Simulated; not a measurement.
Reactions of Ge₃H₁₄Si₃, SMILES `[SiH3][GeH2][SiH2][GeH2][SiH2][GeH3]`.

Calculated with an electronic-structure code (gas phase, PBE0-D4/def2-TZVP geometries, no zero-point term in ΔE). CBS: MP2 limit from def2 TZ/QZ plus the TZ coupled-cluster correction, frozen cores. This one scheme is used for every species. Functionals use def2-TZVPP. For Ge, Se outer-core shells are correlated without core-valence functions, which leaves a few kJ/mol of doubt a bond. Scalar relativity is left out up to krypton. Each species was taken in one conformer, which may not be the lowest.

```tsv
reaction	ωB97M-V (eV)	CCSD(T)/CBS(def2) (eV)
`[SiH3][GeH2][SiH2][GeH2][SiH2][GeH3]` + H₂Se → `[GeH3][SeH]` + `[SiH3][GeH2][SiH2][GeH2][SiH3]`	-0.32	-0.29
`[SiH3][GeH2][SiH2][GeH2][SiH2][GeH3]` + `C=C[SiH3]` → `C=C[SiH2][GeH3]` + `[SiH3][GeH2][SiH2][GeH2][SiH3]`	0.09	0.09
`[SiH3][GeH2][SiH2][GeH2][SiH2][GeH3]` + `C[O][Al]([OH])[OH]` → `C[O][Al]([OH])[O][SiH3]` + `[GeH3][SiH2][GeH2][SiH2][GeH3]`	-0.87	-0.84
`[SiH3][GeH2][SiH2][GeH2][SiH2][GeH3]` + `F[SiH2][GeH3]` → `F[SiH2][GeH2][SiH3]` + `[GeH3][SiH2][GeH2][SiH2][GeH3]`	0.02	0.03
`[SiH3][GeH2][SiH2][GeH2][SiH2][GeH3]` + `BO` → `O[BH][GeH3]` + `[SiH3][GeH2][SiH2][GeH2][SiH3]`	0.38	0.39
`[SiH3][GeH2][SiH2][GeH2][SiH2][GeH3]` + `NB(O)F` → `NB(F)[O][GeH3]` + `[SiH3][GeH2][SiH2][GeH2][SiH3]`	-0.13	-0.08
`[SiH3][GeH2][SiH2][GeH2][SiH2][GeH3]` + `CC=N` → `[SiH3][GeH2][SiH2][GeH2][SiH3]` + `C/C=[N]\[GeH3]`	0.36	0.37
`[SiH3][GeH2][SiH2][GeH2][SiH2][GeH3]` + `O[CH2][GeH3]` → `O[CH2][GeH2][SiH3]` + `[GeH3][SiH2][GeH2][SiH2][GeH3]`	0.09	0.10
```

Largest T1 diagnostic: 0.014, for `BO`.

Wall times of runs on species here (3 to 20 atoms): PBE0-D4/def2-TZVPP single point (19 runs), 0.56 to 3.9 s each on 2 to 6 threads, plus one NVIDIA H100 GPU for 4 of the runs; PBE0-D4/def2-TZVP vibrational analysis (11 runs), 4.5 s to 1.9 min each on 2 to 4 threads, plus one NVIDIA H100 GPU for one of the runs. They ran on various AMD EPYC, Arm Neoverse and Intel Xeon processors (where recorded). Some hosts and some GPUs were shared with other jobs. The program was a development build.
